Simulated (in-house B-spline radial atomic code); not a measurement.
Th⁷⁺. Computed with a B-spline radial atomic code. Model: all-electron spherical atom, spin shells full or empty, radial basis limit, no spin-orbit coupling, Breit or QED, empty-state partial waves extrapolated as (l+1/2)^-4, RPA, G0W0 and static COHSEX of the highest shell as one setting changes (uncorrelated shells keep exact exchange).

Empty levels are discrete states of a finite basis, so the steps are uneven.

Without the two-electron picture change, core correlation of heavy ions comes too large.

Given: element Th; charge 7; filled core Xe; hamiltonian one-electron scalar X2C; mean-field start PBE0; highest l of empty states 9; nuclear rms radius 5.7848 fm; lowest nl shells left uncorrelated 0; highest mean-field shell 6p up; box radius 8.41 bohr.

Shell: 4f 7 7, 5d 5 5, 6s 1 1, 6p 3 0 (electrons up and down).

| highest empty level kept (hartree) | RPA correlation energy (hartree) | G0W0 level (eV) | G0W0 minus most complete (meV) | COHSEX level (eV) | linearised minus solved G0W0 (meV) |
| --- | --- | --- | --- | --- | --- |
| 21.33 | -2.0295 | -100.85 | 230.7 | -102.58 | -9.8 |
| 42.67 | -2.9333 | -100.95 | 133 | -102.83 | -10.3 |
| 74.67 | -3.5492 | -100.99 | 89.6 | -102.95 | -10.5 |
| 128 | -4.2713 | -101.03 | 54.4 | -103.05 | -10.7 |
| 213.33 | ? | ? | ? | ? | ? |
| 384 | ? | ? | ? | ? | ? |
| 640 | -6.1133 | -101.07 | 15.1 | -103.17 | -10.9 |
| 1280 | -6.6471 | -101.07 | 7.2 | -103.2 | -10.9 |
| 2560 | -7.0194 | -101.08 | 3.4 | -103.21 | -10.9 |
| 5333.3 | -7.2519 | -101.08 | 1.5 | -103.21 | -10.9 |
| 12800 | -7.4315 | -101.08 | 0.4 | -103.22 | -10.9 |
| 42667 | -7.5298 | -101.08 | 0 | -103.22 | -10.9 |

What follows for highest empty level kept = 213.33?

RPA correlation energy -5.1173 hartree; G0W0 level -101.05 eV; G0W0 minus most complete 33 meV; COHSEX level -103.11 eV; linearised minus solved G0W0 -10.8 meV.

What follows for highest empty level kept = 384?

RPA correlation energy -5.6711 hartree; G0W0 level -101.06 eV; G0W0 minus most complete 23.7 meV; COHSEX level -103.15 eV; linearised minus solved G0W0 -10.8 meV.

Run times: 12 timed runs behind this took 4.7 to 9.2 s of wall time each (median 7 s), on one thread of Arm Neoverse N1. The hosts were shared with other jobs, which can slow a run.
